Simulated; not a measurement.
```yaml
crystal:
  periodic: [false, false, false]
  atoms:
    - {symbol: Ge, position_ang: [1.495945, -1.562937, 0.144826]}
    - {symbol: Ge, position_ang: [-2.114307, -1.520732, 0.462323]}
    - {symbol: Ge, position_ang: [0.848096, 0.405641, -1.623753]}
    - {symbol: Ge, position_ang: [-0.284844, 1.438343, 0.635921]}
    - {symbol: F, position_ang: [-0.334388, -2.333282, 0.596326]}
    - {symbol: F, position_ang: [2.589785, 0.784285, -1.422988]}
    - {symbol: F, position_ang: [1.430041, -0.507610, 1.605161]}
    - {symbol: F, position_ang: [-1.416236, 0.057737, 1.453871]}
    - {symbol: F, position_ang: [-1.650691, 2.400527, 0.084936]}
    - {symbol: F, position_ang: [-1.612471, -0.680087, -1.063018]}
    - {symbol: F, position_ang: [0.856071, -0.756281, -2.978363]}
    - {symbol: F, position_ang: [0.192980, 2.274395, 2.104736]}
basis:
  gaussian: {orbitals: def2-TZVP, initial_orbitals: start.molden}
magnetization: {spin_polarized: true, initial_magnetization: 2}
hamiltonian: {xc: pbe0, dispersion: d4}
scf: {omitted_lower_state_checks: [starts]}
output: {orbitals: {seedname: orbitals}}
```

The file start.molden holds the orbitals of an earlier run on this structure, at another level or in another basis.

```sh
$ dft run in.yaml --threads 4 --pin off --events-out ev --progress --plain --max-ram 6963MiB
```

Question: Does this run fit into the memory that it is given?

Answer: No. It has 440 basis functions, and the program plans for 8 GiB where 7 GiB are given.

Time and hardware: the PBE0-D4/def2-TZVP single point behind this (12 atoms in its input) lasted 4.2 s of wall time on 4 threads of Intel Xeon 6975P-C. The host was shared, so the time is rough. The program was a development build.
